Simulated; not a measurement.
The darmstadtium anion Ds- inside a hard spherical wall (all orbitals vanish at R), configuration held at [Rn] 5f14 6d9 7s2 and not refilled when levels cross. Method: scalar-relativistic Kohn-Sham, LDA (Slater exchange, VWN5 correlation), spin-polarised, spherical densities, finite nucleus; open shells are filled with parallel spins first (spin-orbit coupling, left out, can overturn this in heavy ions); Fermi nuclear charge, rms radius 6.05 fm (estimated from 0.836 A^(1/3) + 0.57 fm); computed with a radial shooting solver on a logarithmic mesh with Libxc functionals. Eigenvalues in eV for spin up, with the zero of energy where the potential of the charges vanishes at infinity; a dash marks a level that is unbound or too diffuse for the functional's potential to be trusted. A positive occupied level is held by the wall or, in an anion where self-interaction has pushed it up, behind a barrier. The pressure on the wall is -dE/dV.

R (bohr),E (hartree),kinetic (hartree),e(5f),e(6p),e(7s),e(6d),"e(7p, empty)","e(7d, empty)",pressure (GPa)
20,-44653.4604,58150.858,-48.789,-46.002,-1.620,0.955,2.548,2.935,< 0.0001
15,-44653.4603,58150.858,-48.775,-45.988,-1.609,0.967,3.244,4.176,0.000271
12,-44653.4601,58150.859,-48.737,-45.950,-1.580,1.001,3.760,5.514,0.00315
10,-44653.4591,58150.865,-48.644,-45.858,-1.510,1.085,4.262,7.027,0.0237
7,-44653.4407,58150.986,-47.829,-45.059,-0.880,1.798,6.168,12.318,0.971
6,-44653.4024,58151.215,-46.792,-44.057,-0.046,2.686,7.943,16.518,4.26
3,-44650.0912,58165.621,-22.487,-22.436,28.064,24.740,53.354,90.382,1500
2.5,-44645.0097,58186.332,-4.379,-6.793,58.836,44.176,98.265,150.28,6270
1.5,-44556.3342,58514.265,126.69,144.70,407.55,243.33,531.05,650.90,307000

Time and hardware: 9 timed runs behind this took 0.31 to 0.42 s of wall time each (median 0.37 s), on one thread (processor not recorded).
